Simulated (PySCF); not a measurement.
Ligands exchanged one at a time, In N(CH3)2-SH. All species are isolated molecules in the gas phase. One relaxed conformer stands for each flexible species; it need not be the lowest. Strings in code marks are SMILES.

These are ωB97X-D3(BJ)/def2-TZVP // PBE0-D3(BJ)/def2-SVP (PySCF) values and carry that method's errors. All candidates: neutral, multiplicity 1. Excitations are Tamm–Dancoff values on a coarser integration grid. The basis has no diffuse functions, so Rydberg states are missing or too high.

```yaml
HOMO: -8.63 eV
brightest of the four lowest singlets (TDA): 5.32 eV
T1 excitation (TDA): 4.00 eV
```

**Question.** Identify which member has these values.
A) `[SH][In]([SH])[SH]`
B) `C[N](C)[In]([SH])[N](C)C`
C) `C[N](C)[In]([SH])[SH]`
D) `C[N](C)[In]([N](C)C)[N](C)C`

**Answer.** C, `C[N](C)[In]([SH])[SH]`. The others give `C[N](C)[In]([SH])[N](C)C`: -8.21 eV, 5.19 eV, 3.88 eV; `C[N](C)[In]([N](C)C)[N](C)C`: -8.03 eV, 5.21 eV, 3.97 eV; `[SH][In]([SH])[SH]`: -10.02 eV, 5.71 eV, 4.69 eV
